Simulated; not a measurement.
Minus the highest occupied eigenvalue as an estimate of the ionisation energy, Cr to Cr19+. The LB94 potential has the -1/r tail that LDA and GGA lack but no energy functional. Method: scalar-relativistic Kohn-Sham, LB94 model potential, spin-polarised, spherical densities, finite nucleus; open shells are filled with parallel spins first; Fermi nuclear charge, rms radius 3.6452 fm; computed with a radial shooting solver on a logarithmic mesh with Libxc functionals.

species,configuration,HOMO,-e(HOMO) (eV),<r> (bohr),"IE, NIST (eV)",kind
Cr,[Ar] 3d5 4s1,4s up,8.054,3.15,6.767,exp.
Cr+,[Ar] 3d5,3d up,17.323,1.33,16.486,exp.
Cr2+,[Ar] 3d4,3d up,31.968,1.19,30.96,exp.
Cr3+,[Ar] 3d3,3d up,49.257,1.09,49.16,semi-emp.
Cr4+,[Ar] 3d2,3d up,68.790,1.01,69.46,semi-emp.
Cr5+,[Ar] 3d1,3d up,90.315,0.947,90.635,exp.
Cr6+,[Ar],3p,159.05,0.876,160.3,semi-emp.
Cr7+,[Ne] 3s2 3p5,3p down,183.87,0.852,184.8,semi-emp.
Cr8+,[Ne] 3s2 3p4,3p down,209.64,0.829,209.5,semi-emp.
Cr9+,[Ne] 3s2 3p3,3p up,240.20,0.813,244.5,semi-emp.
Cr10+,[Ne] 3s2 3p2,3p up,268.02,0.793,270.8,semi-emp.
Cr11+,[Ne] 3s2 3p1,3p up,296.69,0.774,297,semi-emp.
Cr12+,[Ne] 3s2,3s,356.16,0.759,354.7,semi-emp.
Cr13+,[Ne] 3s1,3s up,387.66,0.746,384.16,semi-emp.
Cr14+,[Ne],2p,1001.8,0.255,1011.6,semi-emp.
Cr15+,[He] 2s2 2p5,2p down,1087.6,0.249,1097,semi-emp.
Cr16+,[He] 2s2 2p4,2p down,1174.7,0.244,1188,semi-emp.
Cr17+,[He] 2s2 2p3,2p up,1286.8,0.239,1295,semi-emp.
Cr18+,[He] 2s2 2p2,2p up,1381.5,0.234,1395,semi-emp.
Cr19+,[He] 2s2 2p1,2p up,1477.3,0.229,1495,semi-emp.

Reference values: NIST Atomic Spectra Database (exp. = measured, semi-emp. = semi-empirical, theory = theoretical value adopted there). Open shells are spherical and high-spin; term and fine-structure splittings are not resolved.

Time and hardware: 20 timed runs behind this took 0.06 to 3.5 s of wall time each (median 0.11 s), on one thread (processor not recorded).
